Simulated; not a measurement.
Reaction (cleavage of the Si–Si bond): `O[SiH](F)[Si](O)(O)O` + `C[SeH]` → `C[Se][SiH](O)F` + `O[SiH](O)O`

Calculated with an electronic-structure code (gas phase, PBE0-D4/def2-TZVP geometries, no zero-point term in ΔE). CBS: MP2 limit from def2 TZ/QZ plus the TZ coupled-cluster correction, frozen cores. DFT in def2-TZVPP. B3LYP here is the variant with VWN-RPA as its local correlation; programs differ in this. For Se outer-core shells are correlated without core-valence functions, which leaves a few kJ/mol of doubt a bond. Scalar relativity is left out up to krypton. Each species was taken in one conformer, which may not be the lowest.

| level | ΔE (eV) |
| --- | --- |
| B3LYP | -0.85 |
| MP2/CBS(def2) | -1.06 |

**Question.** What does CCSD(T)/CBS give? (Estimate.)

**Answer.** Computed: -0.94 eV. The listed levels differ from it by 0.09, -0.12 eV.

Largest T1 diagnostic among the species: 0.012.

From PBE to PBE0 (25 % exact exchange), in def2-TZVPP and without D4, ΔE moves by −0.06 eV.

CCSD(T)/CBS has its own doubt, a few kJ/mol and more with outer-core shells, so smaller differences from it don't rank the levels.

Wall times of runs on species here: PBE0-D4/def2-TZVP vibrational analysis (2 runs), 43 to 90 s each. They ran on 2 threads (processor not recorded). Development build of the program.
